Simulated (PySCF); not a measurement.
# Structure revision by computed shifts

A compound C7H6FNSi gives the data below (simulated from a calculation) and was assigned the structure `N#C/C=C1C=C/C(=C\F)[SiH2]/1`.

13C{1H} NMR (computed): δ 175.6 (C), 143.9 (CH, 2C), 126.7 (C), 123.5 (C), 122.0 (CH, 2C).

1H NMR (500 MHz, computed): δ 7.91 (m, 2H), 7.49 (m, 2H), 4.96 (s, 2H).

PySCF 2.14 calculation with GFN2-xTB structure and σ from GIAO-PBE0/pcSseg-1; one averaged value for each set of equivalent atoms, relativity neglected, one computed conformer, in vacuum.

Chemical shifts δ = σref − σ; TMS for 1H (31.72 ppm), 13C (186.93 ppm), all at this level.

Q: Compare with the shifts computed for the proposed structure, pairing carbons in order of shift.

A: Mapped SMILES: `[N:1]#[C:2]/[CH:3]=[C:4]1[CH:5]=[CH:6]/[C:7](=[CH:8]\[F:9])[SiH2:10]/1` (H(Xn): hydrogen on atom n).

```
atom  computed for proposal  given list  difference
  C4                  170.2       175.6        -5.4
  C8                  162.2       143.9       +18.3
  C6                  148.8       143.9        +4.9
  C5                  144.7       126.7       +18.0
  C2                  125.2       123.5        +1.7
  C7                  119.8       122.0        -2.2
  C3                  110.9       122.0       -11.1
```

The rms difference is 11.0 ppm and the largest +18.3 ppm at C8 (alkene CH). The proposal also would give 7 carbon signals, not 5. The carbon types in order of shift don't match either: C, CH, CH, CH, C, C, CH for the proposal against C, CH, CH, C, C, CH, CH in the data. The proposal doesn't fit.

Q: Which isomer fits?

A: SMILES C1=C([SiH2]C#N)C=CC(F)=C1.

1. Carbon types of the structure: 3 × C, 4 × CH, leaving 2 H on heteroatoms.
2. δC 175.6: aromatic carbon bearing fluorine; the electronegative substituent deshields the carbon that carries it.
3. δC 143.9, 122.0: aromatic CH.
4. δC 126.7: substituted aromatic carbon.
5. δC 123.5: nitrile carbon; C≡N carbons fall here, among the sp2 signals but without a proton.

Other isomers checked: N#C[SiH2]/C=C1C=CC/1=C/F (rms 11.3 ppm).

The shifts were computed for this structure.

Splittings by 19F in the carbon and heteronuclear signals aren't shown, as no couplings were computed. Shifts are as computed. Against solution values, carbons near 30 ppm lie about +3 ppm off and those near 130 ppm about +5 ppm. Of 1309 compounds with measured shifts, 239 miss one by over three times the rms of a fit or turn the order of signals round; such compounds aren't used in these exercises. Multiplicities follow the n + 1 count of equivalent neighbours, as no J values were calculated; m marks all less simple cases, F and P coupling included.

Time and hardware: 3 timed runs behind this (PBE0/pcSseg-1 NMR shielding; inputs of 16 atoms) took 70 to 76 s of wall time each, on one thread of Arm Neoverse N1. The hosts were shared with other jobs.
